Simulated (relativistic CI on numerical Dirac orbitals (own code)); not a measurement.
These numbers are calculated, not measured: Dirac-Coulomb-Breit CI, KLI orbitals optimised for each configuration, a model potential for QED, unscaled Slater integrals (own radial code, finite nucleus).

Configuration list (outside the closed core [Ne]): 3s²3p⁶, 3s²3p⁵3d, 3s3p⁶3d, 3s²3p⁵4s, 3s²3p⁵4p, 3s²3p⁵4d, 3s²3p⁵4f, 3s3p⁶4s, 3s3p⁶4p, 3p⁶3d4p, 3s3p⁶4d, 3s3p⁶4f, 3s²3p⁵5s, 3s²3p⁵5p, 3s²3p⁵5d, 3s²3p⁵5f, 3s²3p⁵5g, 3s3p⁶5s, 3s²3p⁵6s, 3s3p⁶5p, 3s²3p⁵6p, 3s²3p⁵6d, 3p⁶3d², 3p⁵3d³, 3p⁵3d²4s, 3p⁵3d²4p, 3p⁵3d²4d, 3p⁵3d²4f, 3p⁶3d4s, 3p⁵3d4s², 3p⁵3d4s4p, 3p⁵3d4s4d, 3p⁵3d4s4f. Double excitations out of closed p, d and f shells are left out; levels of such configurations are missing from the list, as are those of other unlisted configurations, and high levels can miss mixing partners. These lack a partner that the ground configuration has and come out too high: 3s²3p⁵5s, 3s²3p⁵5p, 3s²3p⁵5d, 3s²3p⁵5f, 3s²3p⁵5g.

At this charge energies of transitions that change n are usually good to better than 1 %, and those within a shell (Δn = 0) to a few per cent.

Outline of the computed level scheme of Cf LXXXI. Lowest level of each configuration: 3s²3p⁶ ¹S0 at 0.00 eV; 3s²3p⁵3d ³P°0 at 344.17 eV; 3s3p⁶3d ³D1 at 2111.97 eV; 3p⁶3d² ³F2 at 4247.58 eV; 3s²3p⁵4s ³P°2 at 4465.12 eV; 3p⁵3d³ ³D°2 at 4597.70 eV; 3s²3p⁵4p ³P1 at 4598.51 eV.

Some strong electric-dipole decays among the lowest 45 levels: 3s²3p⁵4s ¹P°1 → 3s²3p⁶ ¹S0 (1.4e+14 s⁻¹); 3s²3p⁵4p ³D2 → 3s²3p⁵3d ³F°3 (5.2e+13 s⁻¹); 3s3p⁶3d ³D2 → 3s²3p⁵3d ³F°3 (4.5e+13 s⁻¹); 3s3p⁶3d ³D3 → 3s²3p⁵3d ³F°4 (4.1e+13 s⁻¹); 3s²3p⁵3d ³D°1 → 3s²3p⁶ ¹S0 (3.9e+13 s⁻¹); 3s²3p⁵4p ³P1 → 3s²3p⁵3d ³P°1 (3.1e+13 s⁻¹); 3s²3p⁵4p ³P1 → 3s²3p⁵3d ³D°2 (3.1e+13 s⁻¹); 3s3p⁶3d ³D1 → 3s²3p⁵3d ³D°2 (2.6e+13 s⁻¹).

LS names give the leading component of a level, which can be under half, so a name can repeat, a term be missing and a line seem to break the LS rules.

Cost: the run behind this took 4.8 s (wall time) on one thread of Intel Xeon Platinum 8488C (Sapphire Rapids). The host was shared with other jobs, which can slow a run.
